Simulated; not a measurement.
Kinetic energies: the exact non-interacting value of the Kohn-Sham orbitals and orbital-free approximations, as 100 (|E| - |E exact|)/|E exact|, negative where the magnitude is too small. Species: Hs2+ [Rn] 5f14 6d5 7s1; Sn3+ [Kr] 4d10 5s1. All-electron calculation, non-relativistic Kohn-Sham, exchange-only PBE, spin-polarised, spherical densities, point nucleus. Program: a radial shooting solver on a logarithmic mesh with Libxc functionals. Every spin shell is full or empty, so the densities are truly spherical. Functionals are evaluated on that one density, not self-consistently.

| functional | Hs2+ | Sn3+ |
|---|---|---|
| exact (hartree) | 37551.3 | 6020.43 |
| Thomas-Fermi | -4.18 | -5.29 |
| von Weizsacker | -68.01 | -58.42 |
| TF + vW | +27.81 | +36.29 |
| TF + vW/9 | -0.62 | -0.67 |
| TF + vW/5 | +2.22 | +3.03 |
| LC94 | +0.04 | +0.07 |
| APBEK | +0.06 | +0.13 |
| Perdew 92 | -0.62 | -0.66 |
| Thakkar | -0.85 | -0.57 |
| Pearson | -0.74 | -0.91 |
| LKT | +14.23 | +19.21 |
| PG1 | +11.06 | +15.09 |
| DePristo-Kress | -0.19 | -0.09 |
| Ernzerhof | -0.44 | -0.39 |

Run times: of two timed runs behind this, the shorter needed 0.25 s of wall time and the longer 0.32 s, on one thread (processor not recorded).
